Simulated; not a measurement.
`OCCCF` + H₂Te → `OC[TeH]` + `CCF`  (substitution at a C–C bond)

Calculated with an electronic-structure code (gas phase, PBE0-D4/def2-TZVP geometries, no zero-point term in ΔE). CCSD(T)/CBS adds triple-zeta CCSD(T) − MP2 to the extrapolated MP2 energy (def2 sets, frozen cores). DFT in def2-TZVPP. B3LYP here is the variant with VWN-RPA as its local correlation; programs differ in this. def2 core potentials past Kr. For Te outer-core shells are correlated without core-valence functions, which leaves a few kJ/mol of doubt a bond. One conformer a species, not always the lowest.

```csv
level,ΔE (kcal/mol)
PBE-D4,-2.0
PBE0-D4,-0.1
B3LYP-D4,-0.9
PBE,-2.1
PBE0,-0.1
B3LYP,-0.8
HF/def2-QZVPP,3.3
MP2/CBS(def2),-1.6
```

**Question.** What does CCSD(T)/CBS give? (Estimate.)

**Answer.** Computed: -0.2 kcal/mol. The listed levels differ from it by -1.8, 0.1, -0.7, -1.9, 0.1, -0.6, 3.5, -1.4 kcal/mol.

Largest T1 diagnostic among the species: 0.011.

In def2-TZVPP, CCSD(T) changes the Hartree–Fock value by −2.3 kcal/mol (the triples alone add −0.8 kcal/mol) and MP2 changes it by −3.6 kcal/mol. From PBE to PBE0 (25 % exact exchange), in def2-TZVPP and without D4, ΔE moves by +2.0 kcal/mol.

CCSD(T)/CBS has its own doubt, a few kJ/mol and more with outer-core shells, so smaller differences from it don't rank the levels.

Wall times of runs on species here (3 to 12 atoms): PBE-D4/def2-TZVPP single point (4 runs), 0.3 to 2.6 s each; CCSD(T)/def2-TZVPP single point (4 runs), 0.75 s to 3.7 min each. They ran on 2 to 4 threads of Arm Neoverse V1 (where recorded). Some hosts were shared, so the times are rough. The program was a development build.
